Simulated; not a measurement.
Reaction (formal exchange of groups at the Si–C bond): `BC[SiH2][SiH3]` + `BC=C` → `C=CB[SiH2][SiH3]` + `BC`

Computed with an electronic-structure code on PBE0-D4/def2-TZVP structures; ΔE is electronic, products minus reactants. CCSD(T)/CBS is the MP2 limit (def2-TZVPP, def2-QZVPP) plus CCSD(T) − MP2 in def2-TZVPP, frozen cores. This one scheme is used for every species. Functionals use def2-TZVPP. Each species was taken in one conformer, which may not be the lowest.

`BC[SiH2][SiH3]`:

Cartesian coordinates in Å:
```
B -1.073 0.586 -1.405
C -0.068 1.449 -0.639
Si 1.091 0.181 0.192
Si -0.076 -1.520 1.302
H -2.075 0.204 -0.868
H -0.840 0.206 -2.517
H -0.487 2.022 0.193
H 0.595 2.070 -1.246
H 1.941 0.911 1.173
H 1.985 -0.428 -0.829
H -1.058 -0.935 2.254
H 0.874 -2.376 2.063
H -0.809 -2.372 0.327
```

`BC=C`:

```xyz
8

B     1.203   -0.219   -0.394
C    -0.300   -0.435   -0.170
C    -1.026    0.474    0.493
H     1.711    0.778    0.034
H     1.877   -1.015   -0.982
H    -0.812   -1.322   -0.538
H    -0.561    1.377    0.880
H    -2.092    0.362    0.675
```

`C=CB[SiH2][SiH3]`:

```xyz
14

C    -2.475   -1.421    0.814
C    -1.161   -1.259    0.609
B    -0.651   -0.493   -0.619
Si    1.286   -0.119   -0.959
Si    1.727    1.928    0.108
H    -3.199   -1.007    0.118
H    -2.877   -1.964    1.666
H    -0.480   -1.696    1.338
H    -1.473   -0.035   -1.364
H     1.634    0.044   -2.399
H     2.211   -1.126   -0.361
H     0.851    3.000   -0.439
H     1.462    1.811    1.568
H     3.145    2.337   -0.081
```

`BC`:

```xyz
7

B     0.316   -0.018    0.820
C    -0.270    0.086   -0.609
H     1.437    0.336    1.054
H    -0.314   -0.518    1.709
H     0.168    0.865   -1.236
H     0.022   -0.873   -1.075
H    -1.359    0.121   -0.663
```

| level | ΔE (kJ/mol) |
| --- | --- |
| PBE-D4 | 9.7 |
| MP2/def2-TZVPP | 25.7 |

Problem. What does CCSD(T)/CBS give? (Estimate.)

Solution. Computed: +20.8 kJ/mol. The listed levels differ from it by -11.1, 4.9 kJ/mol.

Largest T1 diagnostic among the species: 0.013.

From PBE to PBE0 (25 % exact exchange), in def2-TZVPP and without D4, ΔE moves by +4.4 kJ/mol. The D4 term adds +3.2 kJ/mol with B3LYP and +1.4 kJ/mol with PBE0; it sums over pairs of atoms, weighted by their polarisabilities, and B3LYP, whose exchange is more repulsive, gets the larger term.

CCSD(T)/CBS has its own doubt, a few kJ/mol and more with outer-core shells, so smaller differences from it don't rank the levels.

B3LYP here is the variant with VWN-RPA as its local correlation; programs differ in this.

Wall-clock times of runs on species here (7 to 14 atoms): PBE-D4/def2-TZVPP single point (4 runs), 1.5 to 3.7 s each on 2 to 4 threads; PBE0-D4/def2-TZVPP single point (4 runs), 1.3 to 4.4 s each on 2 to 4 threads; CCSD(T)/def2-QZVPP single point, 6.5 s on one NVIDIA H100 GPU, with 2 threads; MP2/def2-QZVPP single point (3 runs), 17 to 47 s each on 2 to 4 threads; PBE0-D4/def2-TZVP vibrational analysis (3 runs), 38 s to 2.3 min each on 2 to 4 threads; CCSD(T)/def2-TZVPP single point (4 runs), 7 s to 16 min each on 2 to 4 threads. They ran on Arm Neoverse V1 or Arm Neoverse V2 (where recorded). Some hosts and some GPUs were shared, and the program was a development build.
